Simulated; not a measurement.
Species: Pu2+. Configuration: [Rn] 5f5.75 7s0.25 (fractional occupations, a model configuration). Method: scalar-relativistic Kohn-Sham, BLYP, spin-polarised, spherical densities, point nucleus; open shells are filled with parallel spins first (spin-orbit coupling, left out, can overturn this in heavy ions); computed with a radial shooting solver on a logarithmic mesh with Libxc functionals.

Unscreened Slater integrals over Kohn-Sham orbitals (hartree). They are taken over the spin-up orbitals.

F0(7s,7s): 0.26230
F0(7s,5f): 0.32636
G3(7s,5f): 0.024848
F0(7s,6p): 0.31658
G1(7s,6p): 0.035309
F0(7s,6s): 0.32510
G0(7s,6s): 0.014587
F0(5f,5f): 0.67874
F2(5f,5f): 0.33143
F4(5f,5f): 0.21408
F6(5f,5f): 0.15630
F0(5f,6p): 0.56832
F2(5f,6p): 0.25917
G2(5f,6p): 0.18383
G4(5f,6p): 0.13332
F0(5f,6s): 0.65133
G3(5f,6s): 0.21403
F0(6p,6p): 0.51539
F2(6p,6p): 0.28153
F0(6p,6s): 0.56451
G1(6p,6s): 0.34897
F0(6s,6s): 0.63839

Derived for the open shells (J is the average intra-shell exchange parameter used in DFT+U). 5f: F4/F2 = 0.646, F6/F2 = 0.472, J = (286 F2 + 195 F4 + 250 F6)/6435 = 0.02729 hartree.

Timing: the run behind this took 0.31 s (wall time) on one thread (processor not recorded).
